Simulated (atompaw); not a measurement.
How hard is this Th PAW (atompaw) potential?

thorium (Th), PAW, made with atompaw 4.2.0.5 (PBEsol, scalar-relativistic). Core [Xe] 4f14 5d10, reference 5f0 6s2 6p6 6d2 7s1.5 7p0 (charge +0.5). Waves: 6s (bound): rc 2.75 bohr; 7s (bound): rc 2.20 bohr; 6p (bound): rc 2.90 bohr; 7p (bound, empty): rc 3.00 bohr; 6d (bound): rc 3.00 bohr; 6d channel at 0.3 Ry: rc 3.00 bohr; 5f (bound, empty): rc 3.00 bohr; 5f channel at 1.1 Ry: rc 3.00 bohr. Local part: bessel scheme, radius 2.95 bohr. Core correction: smooth core density matched at 2.80 bohr. Augmentation charge: besselshape compensation charge, radius 2.60 bohr; PAW radius 3.00 bohr; waves and projectors: custom polynom vanderbiltortho.

The pseudo-atom Hamiltonian at the reference potential is diagonalised in spherical Bessel functions j_l(qr) that vanish at 20 bohr, with q² up to the cutoff. All-electron valence levels (Ry): 6s -3.5904, 7s -0.5080, 6p -1.9286, 7p -0.2405, 6d -0.4262, 5f -0.4938.

Question: How do the lowest levels (Ry) of each channel move with the cutoff, and are there ghosts?

Answer:

| cutoff (Ry) | s #1 | s #2 | p #1 | p #2 | d #1 | d #2 | f #1 | Σ f·Δε (mRy) |
| --- | --- | --- | --- | --- | --- | --- | --- | --- |
| 8 | -3.5895 | -0.5073 | -1.9265 | -0.2402 | -0.4251 | -0.0426 | -0.3498 | 17.9 |
| 10 | -3.5896 | -0.5078 | -1.9277 | -0.2403 | -0.4259 | -0.0427 | -0.4710 | 8.2 |
| 12 | -3.5901 | -0.5078 | -1.9279 | -0.2404 | -0.4260 | -0.0427 | -0.4909 | 6.0 |
| 15 | -3.5903 | -0.5079 | -1.9285 | -0.2405 | -0.4261 | -0.0427 | -0.4925 | 1.4 |
| 18 | -3.5904 | -0.5080 | -1.9286 | -0.2405 | -0.4262 | -0.0427 | -0.4929 | 0.4 |
| 21 | -3.5904 | -0.5080 | -1.9286 | -0.2405 | -0.4262 | -0.0427 | -0.4935 | 0.3 |
| 25 | -3.5904 | -0.5080 | -1.9286 | -0.2405 | -0.4262 | -0.0427 | -0.4937 | 0.1 |
| 400 | -3.5904 | -0.5080 | -1.9286 | -0.2405 | -0.4262 | -0.0427 | -0.4938 | 0.0 |

Result: no extra level below or beside the all-electron valence levels (s, p, d, f tested); 10 mRy is reached at 10 Ry and 1 mRy at 18 Ry.

Timing: the atompaw run behind this took 17 s of wall time on one thread (processor not recorded).
